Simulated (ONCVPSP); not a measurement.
Ta (Z = 73): ONCV pseudisation with PBEsol, scalar-relativistic reference atom.

* Element: Ta (Z = 73)
* Generator: ONCVPSP 4.0.1
* Type: optimised norm-conserving Vanderbilt (ONCV)
* Functional: PBEsol
* Relativity: scalar-relativistic
* Frozen core: [Kr] 4d10 4f14 5s2
* Valence charge: 11
* Reference configuration: 5p6 5d4 6s1
* Partial waves: 6s: rc 2.80 bohr, ncon 5, nbas 8, qcut 2.7 1/bohr, 2 projectors, debl 1.7 Ha; 5p: rc 1.95 bohr, ncon 4, nbas 7, qcut 6.8 1/bohr, 2 projectors, debl 2.6 Ha; 5d: rc 2.80 bohr, ncon 4, nbas 9, qcut 4.7 1/bohr, 2 projectors, debl 0.8 Ha
* Local potential: polynomial inside 1.50 bohr (lpopt 5, dvloc0 4 Ha)
* Core correction: polynomial model core, fcfact 0.45

All-electron outer shells of the reference configuration (PBEsol, scalar-relativistic, ld1.x):

| shell | level (eV) | outermost node (bohr) | outermost maximum (bohr) |
| --- | --- | --- | --- |
| 5p | -37.85 | 0.58 | 1.13 |
| 4f | -23.03 | – | 0.44 |
| 6s | -4.99 | 1.33 | 2.81 |
| 5d | -2.66 | 0.65 | 1.62 |

Question: Does the generator finish with these settings?

Answer: No. ONCVPSP 4.0.1 stopped with "ERROR pspot: first pseudo wave function has node, program will stop": the optimised pseudo-wave of the first projector has a node, so the radial equation cannot be inverted for a potential. It happened in the s channel.

The ONCVPSP run behind this lasted 0.63 s of wall time on one thread (processor not recorded). Launch command: `oncvpsp.x < Ta.dat > Ta.out`.
